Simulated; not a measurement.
Reactions of `CC(C)S[SiH3]`.

Calculated with an electronic-structure code (gas phase, PBE0-D4/def2-TZVP geometries, no zero-point term in ΔE). CBS: MP2 limit from def2 TZ/QZ plus the TZ coupled-cluster correction, frozen cores. This one scheme is used for every species. Functionals use def2-TZVPP. def2 core potentials past Kr. For Br, Ga, Sn outer-core shells are correlated without core-valence functions, which leaves a few kJ/mol of doubt a bond. Scalar relativity is left out up to krypton. One conformer a species, not always the lowest.

| reaction | ωB97M-V (kJ/mol) |
| --- | --- |
| `CC(C)S[SiH3]` + `F[SiH](F)F` → `F[Si](F)(F)[SiH3]` + `CC(C)S` | 64 |
| `CC(C)S[SiH3]` + `CC[SiH](F)[SiH3]` → `F[SiH]([SiH3])C[SiH3]` + `CSC(C)C` | 45 |
| `CC(C)S[SiH3]` + `N[Si](F)(F)F` → `CN[Si](F)(F)F` + `CCS[SiH3]` | 46 |
| `CC(C)S[SiH3]` + `O[BH][AlH2]` → `[AlH2][BH]O[SiH3]` + `CC(C)S` | -25 |
| `CC(C)S[SiH3]` + `C=CN[SiH2]Cl` → `C=CN([SiH3])[SiH2]Cl` + `CC(C)S` | 17 |
| `CC(C)S[SiH3]` + `C[O][SnH]([SH])[Cl]` → `C[O][SnH]([Cl])[S]C` + `CCS[SiH3]` | 23 |
| `CC(C)S[SiH3]` + `[OH][Ga]([OH])[Br]` → `[OH][Ga]([Br])[O][SiH3]` + `CC(C)S` | -43 |
| `CC(C)S[SiH3]` + `OB(O)F` → `COB(O)F` + `CCS[SiH3]` | 60 |
| `CC(C)S[SiH3]` + `O=[CH][SnH3]` → `O=[C]([SiH3])[SnH3]` + `CC(C)S` | 68 |
| `CC(C)S[SiH3]` + `[OH][GaH][F]` → `CC(C)[O][GaH][F]` + `[SiH3]S` | 18 |

Give the CCSD(T)/CBS values in the same order. (An estimate is asked.)

The program gave: 66, 47, 49, -25, 17, 23, -43, 64, 68, 24 kJ/mol.

Largest T1 diagnostic: 0.016, for `O=[C]([SiH3])[SnH3]`.

Wall times of runs on species here (5 to 15 atoms): PBE0-D4/def2-TZVPP single point (25 runs), 0.7 to 8.5 s each on 2 to 4 threads, plus one NVIDIA H100 GPU for 5 of the runs; PBE0-D4/def2-TZVP vibrational analysis (19 runs), 17 s to 6.6 min each on 2 to 4 threads, plus one NVIDIA H100 GPU for one of the runs. They ran on various AMD EPYC, Arm Neoverse and Intel Xeon processors (where recorded). Some hosts and some GPUs were shared with other jobs. The program was a development build.
